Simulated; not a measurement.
The gradient vanishes at this geometry of GeH4Si.

```xyz
6

Ge     1.7065     0.9164    -0.2372
Si    -0.5989     0.0664    -0.0476
H      2.1890    -0.5959     0.0369
H     -0.7678    -0.2682     1.4120
H     -0.8579    -1.1919    -0.8241
H     -1.6694     1.0545    -0.3997
```
Charge 0, spin multiplicity 1.

Task: Minimum or saddle, according to PBE/def2-TZVP, restricted?

Result: Minimum. Modes (cm⁻¹): 56, 285, 340, 379, 634, 807 (the lowest ones).
